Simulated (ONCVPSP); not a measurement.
Logarithmic derivatives: Am, ONCV

ONCVPSP 4.0.1 input, shortened (lines: element, Z, core and valence counts, functional; n l f; lmax; l rc ep ncon nbas qcut; lloc lpopt rc5 dvloc0; l nproj debl; icmod fcfact rcfact), LDA (Perdew-Wang 92), scalar-relativistic:

```
  Am 95.00   13    5  -001012      upf
    1    0    2.00
    2    0    2.00
    2    1    6.00
    3    0    2.00
    3    1    6.00
    3    2   10.00
    4    0    2.00
    4    1    6.00
    4    2   10.00
    4    3   14.00
    5    0    2.00
    5    1    6.00
    5    2   10.00
    5    3    6.00
    6    0    2.00
    6    1    6.00
    6    2    1.00
    7    0    2.00
    3
    0    2.15    0.00    4    8    6.90
    1    2.65    0.00    3    6    4.90
    2    4.00    0.00    4    8    3.70
    3    1.25    0.00    4    8    9.80
    4    5    0.90    6.00
    0    2    2.60
    1    2    2.90
    2    2    1.90
    3    2    1.10
    2    0.30    0.80
```

The phase is arctan(r·R′/R) of the radial function R(r), unwrapped; energies in Ha, scanned from -3 to 5 Ha. A pole is an energy at which the radial function vanishes at the test radius. The pseudo phase is shifted by a multiple of π to meet the all-electron one at the reference energy, and phase errors are pseudo minus all-electron; the curves can meet again beyond the range given. Levels narrower than the energy grid can be missing from the lists of poles.

Problem. For each channel, where are the poles, and over which energies does the pseudopotential scatter like the atom?

Solution.

| channel | radius (bohr) | reference energy (Ha) | poles, all-electron | poles, pseudo | unbroken range about the reference energy with phases within 0.05 rad | phase error 1 Ha above the reference energy (rad) |
| --- | --- | --- | --- | --- | --- | --- |
| s | 2.18 | -0.17 | -1.71, 4.27 | -1.71, 4.13 | the whole range | -0.002 |
| p | 2.69 | -0.94 | -0.74, 2.96 | -0.74, 2.94 | below 4.2 | -0.003 |
| d | 4.06 | -0.08 | 0.05, 1.41, 3.65 | 0.05, 1.41, 3.70 | below 0.5 | +0.006 |
| f | 1.27 | -0.23 | 2.17 | 2.17 | the whole range | +0.000 |

Note: ghosts flagged at negative energy: s at -477.8 eV, p at -107.3 eV, d at -98.2 eV, f at -1086.9 eV; no localised positive-energy state flagged. A true bound ghost makes a file unfit for plane-wave use.

Phases in the s channel:

```
E (Ha)  all-electron  pseudo
 -2.98         1.147   1.147
 -2.76         1.033   1.033
 -2.54         0.759   0.758
 -2.32        -0.165  -0.165
 -2.10        -1.160  -1.160
 -1.88        -1.463  -1.463
 -1.66        -1.591  -1.591
 -1.44        -1.667  -1.667
 -1.22        -1.724  -1.724
 -1.00        -1.774  -1.774
 -0.78        -1.825  -1.825
 -0.56        -1.881  -1.881
 -0.34        -1.949  -1.949
 -0.12        -2.040  -2.040
  0.10        -2.170  -2.170
  0.32        -2.375  -2.375
  0.54        -2.710  -2.711
  0.76        -3.201  -3.202
  0.98        -3.685  -3.688
  1.20        -4.013  -4.015
  1.42        -4.210  -4.213
  1.64        -4.335  -4.337
  1.86        -4.419  -4.421
  2.08        -4.479  -4.481
  2.30        -4.525  -4.527
  2.52        -4.561  -4.563
  2.74        -4.590  -4.593
  2.96        -4.614  -4.618
  3.18        -4.635  -4.639
  3.40        -4.654  -4.658
  3.62        -4.670  -4.676
  3.84        -4.686  -4.692
  4.06        -4.700  -4.708
  4.28        -4.713  -4.723
  4.50        -4.726  -4.739
  4.72        -4.739  -4.756
  4.94        -4.752  -4.774
```

The phases are scanned on a grid, which can step over a narrow ghost, so a range of agreement may be shorter than given.

Timing: the ONCVPSP run behind this took 8.7 s on one thread (processor not recorded).
